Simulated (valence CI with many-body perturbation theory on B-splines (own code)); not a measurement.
## E1 line list for Rf+

Computed by valence CI with perturbative core correlation (CI+MBPT): three valence electrons over a frozen Dirac-Fock core [Rn] 5f14, radial functions for each j: 7 s, 7 p, 8 d, 6 f, 4 g, 1 h, with the one-electron correlation potential Σ1, the two-electron term Σ2, the three-electron term Σ3, Breit, model QED; selected CI, second order for the rest, scaled by the run's own slope (own B-spline code, finite nucleus).

For open d shells near neutrality this method errs by about 400 cm⁻¹ on average, and by 1,000 to 3,000 in the worst levels.

Lines 251 to 300 of 590 in falling wavelength, among levels below 11.121 eV, chosen from the strongest by gf and those to the six lowest levels. Wavelengths and rates use the calculated energies, so an error of 400 cm⁻¹ moves a line at 2738 Å by 1.1 % and its rate by three times that or more. Electric multipoles are in the length gauge, E1 and E2 with the static RPA response of the core. Weak lines are less certain than strong ones. Lines between different terms over intervals too small for the method are left out, as are lines whose strength nearly cancels. Where a level lies close to another of its J and parity, the split of strength between their lines is uncertain. The highest levels of a list are the least certain.

Names give the largest LS component (configuration and term), which can be under half, so a name can repeat, a term be missing and a line seem to break the LS rules; names also repeat where a configuration has a term twice. Letters in brackets count levels of one name in rising energy.

```tsv
λ vac (Å)	Upper	Lower	A (s⁻¹)	S (a.u.)
2738	6d7s7p ²F°_5/2 [a]	6d7s² ²D_5/2	4.55e+07	2.77e+00
2736	6d²7p ⁴G°_9/2 [b]	6d²7s ²G_9/2	7.88e+07	7.97e+00
2731	6d²7p ⁴F°_5/2	6d²7s ²D_3/2	4.27e+07	2.58e+00
2730	6d²7p ⁴F°_7/2	6d²7s ²G_7/2	4.08e+07	3.27e+00
2726	6d7s7p ²D°_3/2 [a]	6d7s² ²D_5/2	2.91e+07	1.17e+00
2721	6d7s7p ²F°_7/2 [b]	6d²7s ⁴F_9/2	5.81e+07	4.62e+00
2720	6d7s7p ²D°_3/2 [b]	6d²7s ⁴F_3/2	2.92e+07	1.16e+00
2719	6d7s7p ⁴D°_1/2	6d7s² ²D_3/2	3.94e+07	7.81e-01
2713	6d7s7d ⁴D_3/2 [b]	6d7s7p ⁴P°_1/2	1.61e+08	6.35e+00
2710	6d7s7d ⁴D_5/2	6d7s7p ⁴P°_3/2	1.17e+08	6.87e+00
2708	6d7s7d ²G_7/2 [b]	6d7s7p ⁴D°_7/2	5.07e+07	3.98e+00
2686	6d7s7d ⁴D_3/2 [a]	6d7s7p ⁴D°_5/2	4.51e+07	1.72e+00
2681	6d²7p ²F°_5/2 [a]	6d²7s ²P_3/2	3.32e+07	1.90e+00
2676	6d²7p ⁴G°_5/2	6d²7s ⁴F_3/2	7.61e+07	4.32e+00
2674	6d7s7d ⁴D_3/2 [b]	6d7s7p ⁴P°_3/2	8.74e+07	3.30e+00
2672	6d7s7d ⁴G_9/2	6d7s7p ⁴D°_7/2	3.12e+08	2.94e+01
2670	6d²7p ⁴F°_9/2	6d²7s ²F_7/2	3.06e+07	2.88e+00
2669	6d7s8s ⁴D_7/2	6d7s7p ²F°_5/2 [a]	1.55e+07	1.16e+00
2655	6d²7p ²F°_5/2 [a]	6d²7s ²F_7/2	3.93e+07	2.18e+00
2654	6d²8s ⁴F_3/2	6d²7p ⁴G°_5/2	9.30e+07	3.43e+00
2648	6d7s8s ²D_5/2 [b]	6d7s7p ⁴D°_5/2	3.29e+07	1.81e+00
2647	6d7s7d ⁴F_5/2	6d7s7p ⁴D°_7/2	2.69e+07	1.48e+00
2636	6d7s7d ⁴S_3/2	6d7s7p ⁴P°_1/2	7.68e+07	2.78e+00
2632	6d7s8s ²D_3/2	7s²7p ²P°_3/2 [b]	3.57e+07	1.28e+00
2631	6d7s7d ⁴G_7/2	6d7s7p ⁴D°_5/2	1.33e+08	9.58e+00
2620	6d7s7p ²F°_7/2 [a]	6d²7s ⁴F_7/2	2.91e+07	2.07e+00
2620	6d7s7d ⁴F_5/2	6d7s7p ⁴P°_3/2	7.18e+07	3.83e+00
2614	6d²7p ⁴D°_1/2 [b]	6d²7s ⁴P_3/2	1.47e+08	2.60e+00
2599	6d7s7d ⁴S_3/2	6d7s7p ⁴P°_3/2	4.44e+07	1.54e+00
2590	6d²7p ⁴G°_9/2 [b]	6d²7s ²G_7/2	3.87e+07	3.32e+00
2590	6d²7p ²P°_1/2 [a]	6d²7s ²S_1/2	1.52e+08	2.60e+00
2584	6d²7p ⁴D°_3/2 [a]	6d²7s ⁴P_3/2	9.57e+07	3.26e+00
2583	7s²7d ²D_5/2 [b]	7s²7p ²P°_3/2 [b]	2.57e+08	1.31e+01
2581	6d7s7p ²D°_5/2	6d²7s ⁴P_5/2	8.91e+07	4.54e+00
2577	6d²7p ²G°_7/2 [b]	6d²7s ²F_7/2	5.39e+07	3.64e+00
2575	6d7s8s ²D_5/2 [a]	6d7s7p ²D°_3/2 [a]	2.46e+07	1.24e+00
2567	6d²7p ⁴G°_9/2 [a]	6d²7s ⁴F_9/2	1.44e+08	1.20e+01
2563	6d7s7d ²G_7/2 [b]	6d7s7p ⁴D°_5/2	2.25e+08	1.50e+01
2561	6d²7p ⁴D°_1/2 [a]	6d²7s ⁴P_1/2	2.05e+08	3.40e+00
2558	6d7s7p ⁴P°_5/2 [a]	6d7s² ²D_3/2	1.27e+07	6.29e-01
2548	6d²7p ⁴F°_5/2	6d²7s ⁴P_3/2	2.33e+07	1.14e+00
2547	6d7s7p ⁴P°_5/2 [b]	6d²7s ⁴F_5/2	2.54e+07	1.24e+00
2545	6d²7p ⁴D°_3/2 [a]	6d²7s ⁴P_5/2	5.19e+07	1.69e+00
2543	6d7s7d ²D_3/2	6d7s7p ²D°_3/2 [a]	4.94e+07	1.60e+00
2540	6d²7p ²F°_5/2 [b]	6d²7s ²P_3/2	2.80e+07	1.36e+00
2533	6d7s7d ²D_3/2	6d7s7p ²F°_5/2 [a]	7.00e+07	2.24e+00
2531	6d²7p ²D°_5/2 [a]	6d²7s ⁴F_7/2	1.30e+08	6.24e+00
2529	6d²7p ²G°_7/2 [a]	6d²7s ²G_9/2	7.29e+07	4.66e+00
2522	7s²7p ²P°_3/2 [b]	6d7s² ²D_3/2	5.60e+07	1.78e+00
2510	6d²7p ⁴F°_5/2	6d²7s ⁴P_5/2	1.01e+08	4.71e+00
```

Timing: the run behind this needed 2.4 min of wall time on one thread of Intel Xeon at 2.3 GHz. The host was shared with other jobs.
